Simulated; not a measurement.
Coupled-cluster diagnostics for WCp(NO)2(CN) (C₆H₅N₃O₂W).

Geometry of the singlet (r2SCAN-D4/def2-SVP):

```tsv
atom	x (Å)	y (Å)	z (Å)
W1	-0.716	-0.143	0.303
C2	0.701	0.605	-1.489
C3	1.259	-0.620	-1.022
C4	1.675	-0.444	0.325
C5	1.370	0.904	0.705
C6	0.770	1.551	-0.417
H7	0.296	0.785	-2.485
H8	1.318	-1.548	-1.591
H9	2.140	-1.202	0.957
H10	1.577	1.360	1.674
H11	0.437	2.589	-0.455
N12	-2.273	0.803	0.044
O13	-3.175	1.523	-0.152
N14	-1.143	-0.542	2.049
O15	-1.282	-0.722	3.198
C16	-1.347	-1.945	-0.554
N17	-1.606	-2.954	-1.089
```

In the def2 sets W takes a core potential; there is no spin–orbit coupling. Correlated methods freeze 11 core orbitals; core or outer-core shells of W are correlated, in sets that lack core-valence functions.

**Question.** Estimate the CCSD(T) correlation energy, the shares of MP2 and (T), T1 and the reference's ⟨S²⟩ for: charge 0, singlet, own geometry in def2-TZVP; and the rough time on 2 threads of AMD EPYC 7R13 on a shared host and a share (18 GiB) of an NVIDIA H100 80GB HBM3.

**Answer.** 
```json
{"state": "charge 0, singlet, own geometry", "basis": "def2-TZVP", "correlation (eV)": "-70.544", "MP2 share (%)": "98.0", "(T) share (%)": "6.2", "T1": "0.027", "⟨S²⟩ (pure)": "0.00 (0.00)", "wall time": "95 s", "remarks": "restricted SCF unstable"}
```
Customary marks for T1 are 0.02 (closed shells), 0.045 (open shells) and about 0.05 (3d metals). T1 exceeds 0.02 in 1 of 1 rows and 0.045 in 0; the higher it lies, the less the single-reference result can be trusted.
